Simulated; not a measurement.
`F[SiH]1CC1=S`. Total charge 0; spin multiplicity 1.

Z-matrix (Å, degrees):
```
Si
C 1 1.850
C 1 1.831 2 48.3
F 1 1.590 2 116.1 3 112.9
H 1 1.475 2 125.7 3 -103.4
H 2 1.098 1 105.8 3 -105.9
H 2 1.088 1 134.5 3 108.8
S 3 1.598 1 152.2 2 -146.9
```

List the harmonic frequencies (cm⁻¹, unscaled) at PBE0-D4/def2-TZVP. (Best estimate.)

The program gave: 87, 209, 227, 365, 537, 560, 605, 666, 780, 892, 928, 940, 1024, 1329, 1375, 2275, 3044, 3161.

Is this a minimum?

Yes, all 18 modes are real.

Give the ideal-gas thermochemistry at 298.15 K and 1 bar (rigid rotor, harmonic oscillator; point group C1, symmetry number 1).

Zero-point energy 113.7 kJ/mol; H(298) − E = 131.8 kJ/mol; entropy 328.0 J/(mol·K), of which translation 167.0, rotation 113.2, vibration 47.8; G(298) − E = 34.0 kJ/mol. Modes under 100 cm⁻¹ are hindered rotations or soft bends, so the harmonic entropy is rough.

And at 400, 500, 600, 800 and 1000 K?


| T (K) | H − E (kJ/mol) | S (J/mol/K) | G − E (kJ/mol) |
| --- | --- | --- | --- |
| 400 | 142.1 | 357.6 | -1.0 |
| 500 | 153.6 | 383.4 | -38.1 |
| 600 | 166.3 | 406.4 | -77.6 |
| 800 | 193.9 | 446.1 | -162.9 |
| 1000 | 223.8 | 479.3 | -255.6 |

Wall-clock times of runs on this molecule (8 atoms): PBE0-D4/def2-TZVP relaxation, 40 s; PBE0-D4/def2-TZVP vibrational analysis, 2.2 min. They ran on 2 threads of Intel Xeon Platinum 8488C. The hosts were shared with other jobs. The program was a development build.
